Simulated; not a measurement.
The numbers below are computed, except where a source is named.
Ionisation ladder of nobelium, from No88+ to No101+. Each ion is in the ground configuration listed by NIST, and IE = E(next ion) - E(this ion), with E = 0 for the bare nucleus. Level of theory: Dirac Kohn-Sham, PBE, spin-unpolarised, spherical densities, finite nucleus; open shells fill j = l - 1/2 first; Fermi nuclear charge, rms radius 5.9 fm (estimated from 0.836 A^(1/3) + 0.57 fm) (a radial shooting solver on a logarithmic mesh with Libxc functionals).

\begin{tabular}{lrrrrrrrrr}
species & configuration & E (hartree) & IE, Delta-SCF (eV) & -e(HOMO) (eV) & HOMO & <r> HOMO (bohr) & IE, NIST (eV) & kind & error (eV) \\ \hline
No88+ & [Ne] 3s2 3p2 & -25542.9940 & 15016.8 & 14910.1 & 3p1/2 & 0.109 & 15000 & theory & +16.8 \\
No89+ & [Ne] 3s2 3p1 & -24991.1374 & 15229.9 & 15123.4 & 3p1/2 & 0.108 & 15200 & theory & +29.9 \\
No90+ & [Ne] 3s2 & -24431.4488 & 15695.0 & 15598.4 & 3s1/2 & 0.117 & 15600 & theory & +95.0 \\
No91+ & [Ne] 3s1 & -23854.6690 & 15888.5 & 15791.5 & 3s1/2 & 0.117 & 15800 & theory & +88.5 \\
No92+ & [Ne] & -23270.7768 & 31777 & 31535 & 2p3/2 & 0.0488 & 31700 & theory & +77.1 \\
No93+ & [He] 2s2 2p5 & -22102.9885 & 32262 & 32019 & 2p3/2 & 0.0485 & 32200 & theory & +61.6 \\
No94+ & [He] 2s2 2p4 & -20917.3983 & 32747 & 32504 & 2p3/2 & 0.0483 & 32700 & theory & +47.1 \\
No95+ & [He] 2s2 2p3 & -19713.9631 & 33233 & 32990 & 2p3/2 & 0.0481 & 33200 & theory & +33.2 \\
No96+ & [He] 2s2 2p2 & -18492.6647 & 40726 & 40406 & 2p1/2 & 0.0369 & 40500 & theory & +226.5 \\
No97+ & [He] 2s2 2p1 & -16995.9947 & 41367 & 41047 & 2p1/2 & 0.0367 & 41200 & theory & +166.8 \\
No98+ & [He] 2s2 & -15475.7927 & 42254 & 42010 & 2s1/2 & 0.0462 & 42100 & theory & +154.5 \\
No99+ & [He] 2s1 & -13922.9697 & 42733 & 42497 & 2s1/2 & 0.0461 & 42632 & theory & +101.2 \\
No100+ & [He] & -12352.5539 & 167113 & 166091 & 1s1/2 & 0.0116 & 166050 & theory & +1062.8 \\
No101+ & 1s1 & -6211.2722 & 169017 & 168118 & 1s1/2 & 0.0115 & 168804 & theory & +213.3 \\
\end{tabular}

Reference values: NIST Atomic Spectra Database (exp. = measured, semi-emp. = semi-empirical, theory = theoretical value adopted there). The ionisation energy per charge of the ion left behind rises most, in proportion, at No100+ ([He]), from 427.33 to 1654.6 eV. Spin polarisation and multiplet splitting are left out, so open shells lie too high by an amount that depends on their filling.

Beside tabulated values, note that spin-unpolarised runs miss the spin-polarisation part of the exchange energy of open shells.

Time and hardware: 14 timed runs behind this took 0.03 to 0.05 s of wall time each (median 0.04 s), on one thread (processor not recorded).
